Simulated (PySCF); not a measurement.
**J couplings in ZnMe2(tn)**

Geometry:
```csv
atom,x (Å),y (Å),z (Å)
Zn1,1.321,0.007,0.548
C2,0.720,-0.021,2.461
H3,-0.373,0.097,2.596
H4,1.188,0.780,3.060
H5,0.987,-0.966,2.969
C6,2.862,0.036,-0.738
H7,2.534,-0.013,-1.795
H8,3.565,-0.805,-0.597
H9,3.474,0.953,-0.652
N10,-0.046,1.526,-0.403
C11,-1.477,1.281,-0.281
C12,-1.913,-0.021,-0.938
C13,-1.452,-1.310,-0.273
N14,-0.018,-1.533,-0.408
H15,0.207,2.399,0.056
H16,0.232,1.624,-1.379
H17,-1.715,1.240,0.794
H18,-2.079,2.105,-0.710
H19,-3.015,-0.031,-0.955
H20,-1.605,-0.021,-2.001
H21,-2.045,-2.147,-0.689
H22,-1.680,-1.264,0.804
H23,0.253,-1.626,-1.386
H24,0.253,-2.402,0.050
```

Indirect spin–spin couplings were computed at PBE/pcJ-1 (pcSseg-1 on Zn) (spin–dipole term only in couplings to heteroatoms) (PySCF) on a PBE0-D3(BJ)/def2-SVP structure, for the isolated molecule, without vibrational or relativistic corrections. Couplings are averaged over pairs made equivalent by symmetry, fast rotation or ring inversion, so a value needn't be that of the named pair in this geometry, while other rotamers aren't included; one pair stands for each set, and the list holds those of at least 0.8 Hz over up to four bonds.

Isotopes: 13C, 1H, 15N.

```
    pair  bonds  J (Hz)
  C2, H3      1   110.4
N10, C11      1    -2.3
N10, H15      1   -62.3
C11, C12      1       ?
C11, H17      1   127.1
C12, H19      1       ?
  C2, C6      2    13.3
 C2, N10      2       ?
  H3, H4      2       ?
N10, C12      2       ?
N10, H17      2    -1.4
C11, C13      2    -1.7
C11, H15      2    -1.5
C11, H19      2       ?
C12, H17      2    -2.2
H15, H16      2    -9.1
H17, H18      2   -11.6
H19, H20      2   -15.3
 H3, N10      3       ?
N10, H19      3       ?
C11, H21      3     6.8
C12, H15      3     6.0
H15, H17      3     6.4
H17, H19      3     5.4
```

Question: Estimate the withheld couplings, with signs.

Answer: 
- 1J(C11,C12) = 32.7 Hz (bond length 1.523 Å)
- 1J(C12,H19) = 117.1 Hz (bond length 1.102 Å)
- 2J(C2,N10) = -3.5 Hz
- 2J(H3,H4) = -12.3 Hz
- 2J(N10,C12) = -1.8 Hz (angle at C11 113°)
- 2J(C11,H19) = -2.5 Hz (mean over equivalent pairs that range from -3.6 to -1.3 Hz in this conformer)
- 3J(H3,N10) = -0.9 Hz (mean over equivalent pairs that range from -3.7 to 0.5 Hz in this conformer)
- 3J(N10,H19) = -4.5 Hz (mean over equivalent pairs that range from -6.6 to -2.4 Hz in this conformer)

Timing: the PBE/pcJ-1 Zn:pcSseg-1 indirect spin-spin coupling run behind this (24 atoms in its input) took 70 s of wall time on 2 threads of Intel Xeon 6975P-C, with a peak memory of 3 GiB. The host was shared with other jobs.
